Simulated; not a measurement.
Polarisabilities and homonuclear dispersion coefficients (atomic units). Calculated with a radial shooting solver on a logarithmic mesh with Libxc functionals: scalar-relativistic Kohn-Sham, LDA (Slater exchange, VWN5 correlation), spin-polarised, spherical densities, finite nucleus; open shells are filled with parallel spins first (spin-orbit coupling, left out, can overturn this in heavy ions); Fermi nuclear charge, rms radius of each element as measured or else 0.836 A^(1/3) + 0.57 fm. Response by self-consistent Sternheimer equations with the Hartree and adiabatic LDA kernel, the relativistic mass of each level held fixed and spin-orbit coupling left out. For heavy and open-shell atoms this level of theory can miss by tens of per cent. "Uncoupled" leaves out the induced potential. Quadrupole and octupole values are given only where no p, d or f shell is open.

species      configuration  alpha1 (bohr^3)  alpha1, uncoupled  alpha2 (bohr^5)  alpha3 (bohr^7)     C6     C8  recommended alpha1
I+       [Kr] 4d10 5s2 5p4            20.31              33.38                -                -  175.6      -                   -
Se2+     [Ar] 3d10 4s2 4p2            9.092              14.45                -                -  42.44      -                   -
Hs       [Rn] 5f14 6d6 7s2            45.77              96.99                -                -  574.2      -            36 +/- 4
Be                [He] 2s2            43.77              80.49            369.5             5889  263.6  13530      37.74 +/- 0.03
Ca+               [Ar] 4s1            67.60              84.44             1791             8915  462.2  32270                   -
Lr3+             [Rn] 5f14            5.956              13.11            11.46            86.85  40.82  441.7                   -

Recommended values: Schwerdtfeger and Nagle, table of static dipole polarisabilities (2023 update), measured or computed.

Run times: 6 timed runs behind this took 0.21 to 5.8 s of wall time each (median 1.8 s), on one thread (processor not recorded).
